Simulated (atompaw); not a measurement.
Gd: PAW (atompaw) pseudisation with PBE, scalar-relativistic reference atom.

* Element: Gd (Z = 64)
* Generator: atompaw 4.2.0.5
* Type: PAW
* Functional: PBE
* Relativity: scalar-relativistic
* Frozen core: [Kr]
* Valence charge: 28
* Reference configuration: 4d10 4f6 5s2 5p6 5d2 6s2 6p0
* Partial waves: 5s (bound): rc 1.90 bohr; 6s (bound): rc 2.15 bohr; 5p (bound): rc 2.10 bohr; 6p (bound, empty): rc 2.35 bohr; 4d (bound): rc 1.00 bohr; 5d (bound): rc 2.35 bohr; 4f (bound): rc 1.20 bohr; 4f channel at 2.7 Ry: rc 1.20 bohr
* Local potential: troulliermartins scheme with l = 4 at 1 Ry, radius 2.25 bohr
* Core correction: smooth core density matched at 1.90 bohr
* Augmentation charge: gaussian compensation charge, radius 1.95 bohr; PAW radius 2.35 bohr; waves and projectors: custom polynom gramschmidtortho

All-electron outer shells of the reference configuration (PBE, scalar-relativistic, ld1.x):

| shell | level (eV) | outermost node (bohr) | outermost maximum (bohr) |
| --- | --- | --- | --- |
| 4s | -377.70 | 0.29 | 0.52 |
| 4p | -284.44 | 0.29 | 0.54 |
| 4d | -155.41 | 0.27 | 0.56 |
| 5s | -53.31 | 0.65 | 1.18 |
| 5p | -30.05 | 0.70 | 1.34 |
| 4f | -15.25 | – | 0.56 |
| 6s | -4.41 | 1.57 | 3.25 |
| 5d | -3.58 | 0.78 | 1.83 |
| 6p | -1.38 | 1.87 | 4.39 |

(1) Estimate the cutoffs (Ry, on a coarse ladder) from which the occupation-weighted sum of valence levels, in a spherical-Bessel basis at the reference potential, stays within 10 and 1 mRy of its value at 400 Ry.

(2) What does a ghost test show?

(3) Is the overlap operator S = 1 + Σ q|β⟩⟨β| positive definite (Bessel basis up to 400 Ry)?

(4) Which valence shell sets the plane-wave cutoff?

Answers

(1) 200 Ry and 300 Ry.

(2) No extra level below or beside the all-electron valence levels (s, p, d, f tested).

(3) Yes: its lowest eigenvalue is 0.37 (s channel).

(4) 4d: its level needs 180 Ry to come within 1 mRy, against 140 Ry for 4f.

The atompaw run behind this needed 9.4 s on one thread (processor not recorded).
